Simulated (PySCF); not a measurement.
One of the candidates below gave these computed data.

All candidates are C4H11NOSi.

* 1H NMR: chemical shifts (computed TMS as zero) by class: 6.54 (1 H), 6.44 (1 H), 6.18 (1 H), 4.78 (1 H), 2.63 (6 H), 1.30 (1 H) ppm [GIAO PBE0/pcSseg-1]
* UV, strongest line: among the 8 lowest singlet transitions: S6 at 7.00 eV (177 nm, f = 0.191) [TDDFT PBE0/def2-SVPD]
* Dipole: 1.82 D [PBE0/def2-SVPD]
* 13C NMR: chemical shifts (computed TMS as zero) by class: 146.2 (1 C), 141.7 (1 C), 39.2 (2 C) ppm [GIAO PBE0/pcSseg-1]
* NMR, other nuclei: isotropic shieldings of nuclei other than C and H, by class: 231 (1 N), 294 (1 O), 380 (1 Si) ppm [GIAO PBE0/pcSseg-1]
* Triplet: lowest triplet excitation (Tamm–Dancoff): 4.19 eV [TDA PBE0/def2-SVPD]
* Polarisability: 85.7 au [PBE0/def2-SVPD]
* UV, first state: lowest singlet excitation: 4.68 eV (265 nm, f = 0.010) [TDDFT PBE0/def2-SVPD]
* Rotational structure: rotational constants A, B, C: 2.717, 1.792, 1.267 GHz [GFN2-xTB]

Electronic properties: PySCF, gas phase, density fitting. Levels stand in brackets. Isolated species at its GFN2-xTB geometry (one conformer only). NMR values are class means; diastereotopic atoms form classes of their own.

Task: Which candidate is it?
A. `C=N[SiH2][C@H](C)CO`
B. `CCC/C=N\[SiH2]O`
C. `CO[SiH2]NC1CC1`
D. `CCC/C=N/[SiH2]O`
E. `C=C[Si@@H](O)N(C)C`

Result: E. It is `C=C[Si@@H](O)N(C)C`. Numbering: `[CH2:1]=[CH:2][Si@@H:3]([OH:4])[N:5]([CH3:6])[CH3:7]`. Its formula, C4H11NOSi, gives 1 degree of unsaturation: 0 rings and 1 π bond in the structure found. 4 carbons fall into 3 classes; from least to most shielded: alkene CH carbon [C2] (146.2 ppm), terminal =CH2 carbon [C1] (141.7 ppm), N-methyl carbon [C6/C7] (39.2 ppm, 2 C). Hydrogen classes from least to most shielded: 1 H on a terminal =CH2 carbon, C1 (6.54 ppm), 1 H on an alkene CH carbon, C2 (6.44 ppm), 1 H on a terminal =CH2 carbon, C1 (6.18 ppm), 1 H on an oxygen-bound silicon, Si3 (4.78 ppm), 6 H on 2 N-methyl carbons, C6/C7 (2.63 ppm, a mean of values up to 1.1 ppm apart in this geometry), 1 H on a silanol oxygen, O4 (1.30 ppm). The other shieldings belong to: 231 ppm, silicon-bound nitrogen [N5]; 294 ppm, silanol oxygen [O4]; 380 ppm, oxygen-bound silicon [Si3]. S1 is mainly HOMO→LUMO (weight 0.99); the largest Löwdin shares of the orbital it empties are 0.54 on the silicon-bound nitrogen, 0.09 on each of 2 atoms of one kind (N-methyl carbon) and 0.07 on the oxygen-bound silicon, of the orbital it fills 0.33 on the terminal =CH2 carbon, 0.32 on the alkene CH carbon, 0.11 on the oxygen-bound silicon and 0.05 on a vinylic hydrogen. The optimised geometry has point group C1 and is an asymmetric top.

The others, at the same levels:
- `C=N[SiH2][C@H](C)CO` fails: it has 4 carbon classes against 3; its computed 13C shifts are 173.4 (1 C), 73.5 (1 C), 30.2 (1 C), 12.5 (1 C) ppm, 1H shifts are 8.65 (1 H), 8.48 (1 H), 5.05 (1 H), 4.92 (1 H), 4.25 (1 H), 4.00 (1 H), 2.93 (1 H), 1.41 (1 H), 0.99 (3 H) ppm and rotational constant A is 2.893 GHz (against 2.717 GHz).
- `CCC/C=N/[SiH2]O` fails: it has 4 carbon classes against 3; its computed 13C shifts are 182.5 (1 C), 49.0 (1 C), 22.4 (1 C), 15.9 (1 C) ppm, 1H shifts are 8.67 (1 H), 5.12 (2 H), 2.35 (2 H), 1.71 (2 H), 1.61 (1 H), 0.95 (3 H) ppm and lowest singlet excitation is 4.27 eV (291 nm, f = 0.000) (against 4.68 eV).
- `CCC/C=N\[SiH2]O` fails: it has 4 carbon classes against 3; its computed 13C shifts are 181.8 (1 C), 48.4 (1 C), 21.8 (1 C), 15.1 (1 C) ppm, 1H shifts are 8.37 (1 H), 5.27 (2 H), 2.17 (2 H), 1.62 (2 H), 1.57 (1 H), 0.98 (3 H) ppm and lowest singlet excitation is 4.23 eV (293 nm, f = 0.001) (against 4.68 eV).
- `CO[SiH2]NC1CC1` fails: its computed 13C shifts are 52.8 (1 C), 23.3 (1 C), 10.2 (2 C) ppm, 1H shifts are 4.92 (2 H), 3.75 (3 H), 2.38 (1 H), 0.88 (1 H), 0.47 (2 H), 0.41 (2 H) ppm and rotational constant A is 5.332 GHz (against 2.717 GHz).

Each candidate is one conformer, not necessarily the lowest. Dipoles, sizes and rotational constants follow the conformer. The torsions of the flexible species, by atom-mapped SMILES:
- `[CH2:1]=[CH:2][Si@@H:3]([OH:4])[N:5]([CH3:6])[CH3:7]`: C1–C2–Si3–O4 -62°, C2–Si3–N5–C6 -167°, H–O4–Si3–C2 57°
- `[CH2:1]=[N:2][SiH2:3][C@H:4]([CH3:5])[CH2:6][OH:7]`: C1–N2–Si3–C4 122°, N2–Si3–C4–C5 172°, Si3–C4–C6–O7 -67°, H–O7–C6–C4 57°
- `[CH3:1][CH2:2][CH2:3]/[CH:4]=[N:5]/[SiH2:6][OH:7]`: C1–C2–C3–C4 -66°, C2–C3–C4–N5 134°, C4–N5–Si6–O7 136°, H–O7–Si6–N5 39°
- `[CH3:1][CH2:2][CH2:3]/[CH:4]=[N:5]\[SiH2:6][OH:7]`: C1–C2–C3–C4 65°, C2–C3–C4–N5 -117°, C4–N5–Si6–O7 136°, H–O7–Si6–N5 39°
- `[CH3:1][O:2][SiH2:3][NH:4][CH:5]1[CH2:6][CH2:7]1`: C1–O2–Si3–N4 -60°, O2–Si3–N4–C5 180°, Si3–N4–C5–C6 -142°

Run times: 10 timed runs behind this (inputs of 18 atoms) needed 45 s to 2 min of wall time each (median 66 s), on one thread of Arm Neoverse N1. For example: PBE0/pcSseg-1 NMR shielding (5 runs), 45 to 53 s each; TDDFT PBE0/def2-SVPD (3 runs), 79 to 92 s each. Each time covers all that its run computed. The hosts were shared, so the times are rough.
